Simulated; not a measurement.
O II, configuration [He] 2s2 2p3. Method: non-relativistic Kohn-Sham, LDA (Slater exchange, Perdew-Wang correlation), spin-polarised, spherical densities, point nucleus; open shells are filled with parallel spins first; computed with a radial shooting solver on a logarithmic mesh with Libxc functionals.

Local quantities along the radius. ELF = 1/(1 + alpha^2) is the electron localisation function; alpha = (tau - tau_W)/tau_unif compares the Pauli kinetic energy density with that of the uniform gas (summed over spins).

| r (bohr) | ELF | alpha |
|---|---|---|
| 0.009513 | 1.000 | 0.003110 |
| 0.01171 | 1.000 | 0.003261 |
| 0.01442 | 1.000 | 0.003459 |
| 0.01775 | 1.000 | 0.003720 |
| 0.02186 | 1.000 | 0.004070 |
| 0.02691 | 1.000 | 0.004549 |
| 0.0334 | 1.000 | 0.005252 |
| 0.04113 | 1.000 | 0.006239 |
| 0.05063 | 1.000 | 0.007724 |
| 0.06234 | 1.000 | 0.01007 |
| 0.07676 | 1.000 | 0.01398 |
| 0.0945 | 1.000 | 0.02099 |
| 0.1164 | 0.999 | 0.03464 |
| 0.1433 | 0.996 | 0.06403 |
| 0.1764 | 0.982 | 0.1345 |
| 0.2172 | 0.907 | 0.3204 |
| 0.2674 | 0.600 | 0.8169 |
| 0.3292 | 0.232 | 1.819 |
| 0.4053 | 0.144 | 2.437 |
| 0.499 | 0.273 | 1.631 |
| 0.6144 | 0.617 | 0.7878 |
| 0.7564 | 0.826 | 0.4595 |
| 0.9388 | 0.886 | 0.3592 |
| 1.156 | 0.889 | 0.3539 |
| 1.423 | 0.853 | 0.4155 |
| 1.752 | 0.749 | 0.5786 |
| 2.157 | 0.518 | 0.9654 |
| 2.656 | 0.206 | 1.962 |
| 3.27 | 0.039 | 4.970 |
| 4.026 | 0.004 | 16.20 |

On this mesh the ELF has minima near r = 0.41 bohr, which separate the shells, and maxima near 1.0 (0.89).

Timing: the calculation behind this took 0.08 s (wall time) on one thread (processor not recorded).
